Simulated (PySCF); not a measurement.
Isomers of C6H11NSi2, from PySCF 2.14.0, PBE0-D3(BJ)/def2-SVP geometry optimisation, gas phase. One conformer each, no zero-point energy, no frequencies.

Question: Which isomer lies lowest at this level?
A. `[NH2:1][Si@@H:2]([SiH3:3])[c:4]1[cH:5][cH:6][cH:7][cH:8][cH:9]1` with H–N1–Si2–Si3 43° and -177°, N1–Si2–C4–C5 -31°: A = 2099, B = 659.2, C = 610.0 MHz, dipole 1.48 D
B. `[SiH3:1][NH:2][SiH2:3][c:4]1[cH:5][cH:6][cH:7][cH:8][cH:9]1` with Si1–N2–Si3–C4 -134°, N2–Si3–C4–C5 -151°: A = 3207, B = 531.8, C = 467.1 MHz, dipole 1.37 D
C. `[N:1]#[C:2]/[CH:3]=[CH:4]/[CH2:5][SiH2:6]/[CH:7]=[CH:8]/[SiH3:9]` with C3–C4–C5–Si6 -95°, C4–C5–Si6–C7 66°, C5–Si6–C7–C8 -85°: A = 1002, B = 818.2, C = 477.5 MHz, dipole 4.57 D
D. `[cH:1]1[cH:2][cH:3][n:4]([CH:5]2[SiH2:6][CH2:7][SiH2:8]2)[cH:9]1` with C3–N4–C5–Si6 -57°, N4–C5–Si6–C7 150°, C5–Si6–C7–Si8 -21°, Si6–C7–Si8–C5 21°, N4–C5–Si8–C7 -150°: A = 2723, B = 703.9, C = 659.3 MHz, dipole 2.68 D
E. `[N:1]#[C:2]/[CH:3]=[CH:4]\[CH2:5][SiH2:6]/[CH:7]=[CH:8]/[SiH3:9]` with C3–C4–C5–Si6 -101°, C4–C5–Si6–C7 59°, C5–Si6–C7–C8 52°: A = 1282, B = 845.4, C = 567.7 MHz, dipole 3.67 D

Answer: B. That is `[SiH3]N[SiH2]C1=CC=CC=C1`, 9.4 kcal/mol below the next.

| SMILES | mapped SMILES | E (Eh) | relative (kcal/mol) | relative (kJ/mol) | dipole (D) |
| --- | --- | --- | --- | --- | --- |
| [SiH3]N[SiH2]c1ccccc1 | [SiH3:1][NH:2][SiH2:3][c:4]1[cH:5][cH:6][cH:7][cH:8][cH:9]1 | -868.07705 | 0.0 | 0.0 | 1.37 |
| N[Si@@H]([SiH3])c1ccccc1 | [NH2:1][Si@@H:2]([SiH3:3])[c:4]1[cH:5][cH:6][cH:7][cH:8][cH:9]1 | -868.06210 | 9.4 | 39.2 | 1.48 |
| c1ccn(C2[SiH2]C[SiH2]2)c1 | [cH:1]1[cH:2][cH:3][n:4]([CH:5]2[SiH2:6][CH2:7][SiH2:8]2)[cH:9]1 | -868.01922 | 36.3 | 151.8 | 2.68 |
| N#C/C=C\C[SiH2]/C=C/[SiH3] | [N:1]#[C:2]/[CH:3]=[CH:4]\[CH2:5][SiH2:6]/[CH:7]=[CH:8]/[SiH3:9] | -867.96386 | 71.0 | 297.2 | 3.67 |
| N#C/C=C/C[SiH2]/C=C/[SiH3] | [N:1]#[C:2]/[CH:3]=[CH:4]/[CH2:5][SiH2:6]/[CH:7]=[CH:8]/[SiH3:9] | -867.96196 | 72.2 | 302.2 | 4.57 |

As drawn, the lowest has an aromatic ring and an N–H bond, which the highest lacks; the highest has a C≡N group and a C=C bond outside aromatic rings, which the lowest lacks.

Timing: 5 timed runs behind this (PBE0-D3(BJ)/def2-SVP geometry optimisation; inputs of 20 atoms) took 3.2 to 5.6 min of wall time each (median 3.8 min), on one thread of various AMD EPYC and Arm Neoverse processors. The hosts were shared with other jobs.
